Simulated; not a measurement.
SiMe3(NHEt) (C₅H₁₅NSi), relaxed as a singlet with RKS PBE-D4/def2-SVP, starting from the GFN2-xTB geometry. Force threshold 0.02 eV/Å.

Start:

```xyz
22

C     1.215    1.581    0.042
C    -1.239    0.794    1.751
C     1.431   -0.851    1.979
C    -1.204   -0.801   -1.410
C    -0.476   -0.461   -2.710
N    -0.307   -1.076   -0.313
Si    0.270    0.103    0.813
H     0.567    2.169   -0.602
H     2.058    1.249   -0.557
H     1.603    2.250    0.805
H    -0.934    1.446    2.563
H    -1.837   -0.006    2.177
H    -1.884    1.372    1.097
H     0.933   -1.708    2.418
H     1.768   -0.215    2.790
H     2.313   -1.210    1.459
H     0.294   -1.859   -0.522
H    -1.846   -1.676   -1.574
H    -1.842    0.034   -1.118
H     0.152    0.414   -2.567
H    -1.191   -0.257   -3.504
H     0.155   -1.293   -3.017
```

(1) Estimate the energy that the relaxation releases and the steps that it takes.

(2) Does the start keep its bonding?

(3) Predict the relaxed structure.

## Answers

(1) 16.7 kJ/mol, in 6 steps; 6.5 s on 4 threads of Intel Xeon 6975P-C on a shared host. No frequencies were taken in this run, so the end may be a saddle point.

(2) By distances, no bond broke or formed. The bond that changes most is N6–Si7, from 1.73 to 1.76 Å (atoms count from 1).

(3) 
```csv
atom,x (Å),y (Å),z (Å)
C1,1.208,1.562,0.073
C2,-1.218,0.789,1.782
C3,1.426,-0.842,2.009
C4,-1.188,-0.793,-1.442
C5,-0.496,-0.455,-2.768
N6,-0.287,-1.073,-0.336
Si7,0.274,0.100,0.845
H8,0.560,2.121,-0.634
H9,2.099,1.216,-0.490
H10,1.551,2.281,0.848
H11,-0.899,1.527,2.546
H12,-1.775,-0.023,2.293
H13,-1.925,1.306,1.100
H14,0.904,-1.695,2.489
H15,1.801,-0.176,2.813
H16,2.311,-1.240,1.470
H17,0.314,-1.884,-0.502
H18,-1.879,-1.655,-1.604
H19,-1.849,0.052,-1.147
H20,0.143,0.446,-2.668
H21,-1.234,-0.270,-3.577
H22,0.157,-1.292,-3.097
```
Bond lengths: 3 × C–Si 1.89 to 1.90 Å; 1 × C–C 1.53 Å; 1 × N–Si 1.76 Å; 1 × C–N 1.45 Å; 14 × C–H 1.11 to 1.12 Å; 1 × H–N 1.02 Å.
